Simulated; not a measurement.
The silver ion Ag+, configuration [Kr] 4d10.

All-electron calculation, scalar-relativistic Kohn-Sham, PBE, spin-polarised, spherical densities, point nucleus. Program: a radial shooting solver on a logarithmic mesh with Libxc functionals.

Energy parts (hartree):
total: -5315.74980
kinetic: 5522.54999
electron-nucleus: -12835.65960
Hartree: 2146.27544
exchange-correlation: -148.91563

Orbitals (lengths in bohr, moments of r in powers of bohr):
orbital,occ.,eigenvalue (hartree),<1/r>
1s,2,-931.1780,49.43
2s,2,-137.3547,11.23
2p,6,-123.2317,10.85
3s,2,-25.42459,3.944
3p,6,-20.78593,3.757
3d,10,-13.47188,3.530
4s,2,-3.79534,1.511
4p,6,-2.45574,1.355
4d,10,-0.57471,0.9800

The highest occupied level is 4d at -15.639 eV. The density falls to 0.001 e/bohr^3 at r = 3.59 bohr.

Run time: the calculation behind this needed 0.27 s of wall time on one thread (processor not recorded).
